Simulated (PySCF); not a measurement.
**Broadened absorption spectrum of 3-ethylidene-1,4-pentadiene**

Species: 3-ethylidene-1,4-pentadiene, C7H10.
SMILES: `C=CC(C=C)=CC`

Method used: PySCF, TDDFT wB97X-D/def2-SVPD, vertical, gas phase, core orbitals frozen in the response. Geometry: PBE0-D3(BJ)/def2-SVP, one conformer, isolated molecule. Torsions of this conformer, `[CH2:1]=[CH:2][C:3]([CH:4]=[CH2:5])=[CH:6][CH3:7]`: C1–C2–C3–C4 10°, C2–C3–C4–C5 -139°.

Computed states:

| state | E (eV) | f |
| --- | --- | --- |
| S1 | 5.21 | 0.372 |
| S2 | 5.83 | 0.109 |
| S3 | 6.26 | 0.321 |
| S4 | 6.68 | 0.015 |
| S5 | 7.03 | 0.0050 |
| S6 | 7.15 | 0.0094 |
| S7 | 7.22 | 0.027 |
| S8 | 7.43 | 0.047 |
| S9 | 7.59 | 0.139 |
| S10 | 7.75 | 0.0088 |

Broadening: Gaussians 0.25 eV wide at half height, area fixed by f = 4.319×10⁻⁹ ∫ε dν̃. The width is an assumption, not a result. The curve ends short of the highest state used, and states not computed would add to its high-energy end.

**Question.** What does the envelope look like, and where are its maxima?

**Answer.** 
λ (nm), ε (L mol⁻¹ cm⁻¹) and a bar:
```
    173.4       3715 ###
    176.3       1689 #
    179.2        612 
    182.0        854 #
    184.9       1587 #
    187.8       1401 #
    190.6       2926 ##
    193.5      13631 ###########
    196.4      30872 ########################
    199.2      32417 #########################
    202.1      16990 #############
    205.0       5894 #####
    207.8       5767 ####
    210.7      10320 ########
    213.6      11506 #########
    216.4       7643 ######
    219.3       3053 ##
    222.2        849 #
    225.0        822 #
    227.9       3657 ###
    230.8      12133 #########
    233.6      25794 ####################
    236.5      38045 #############################
    239.4      38696 ##############################
    242.2      28333 ######################
    245.1      14955 ############
    248.0       5853 ####
    250.8       1817 #
    253.7        419 
    256.6         76
```

Maxima: 238 nm (5.21 eV), ε about 40000, made up of S1 (100%); 213 nm (5.83 eV), ε about 12000, made up of S2 (100%); 198 nm (6.26 eV), ε about 35000, made up of S3 (100%); 186 nm (6.68 eV), ε about 1600, made up of S4 (99%) (ε in L mol⁻¹ cm⁻¹; maxima over ε = 5, shares over 10%). At its high-energy end, 7.15 eV, the curve is still rising (ε about 3700, from S6 and S7).

**Question.** On this curve, what absorbance would a 10⁻⁴ mol/L sample give at 222 nm over a 1 cm path?

**Answer.** 222 nm is 5.585 eV, where ε is about 920 L mol⁻¹ cm⁻¹, so A = ε c l ≈ 0.092 (Beer–Lambert, with the gas-phase spectrum and the assumed width).

**Question.** What would ε be at 5.21 eV, the highest of these maxima, with half the width (0.125 eV)?

**Answer.** About 80200 L mol⁻¹ cm⁻¹ against 40100, a factor of about 2.00; a lone state at its own centre would give exactly 2.

The vertical ionisation energy (ΔSCF) is 8.16 eV, 0.42 eV above S10.

Time: 67 s of wall time. Hardware: an Arm Neoverse V2 with one thread, on a shared host.
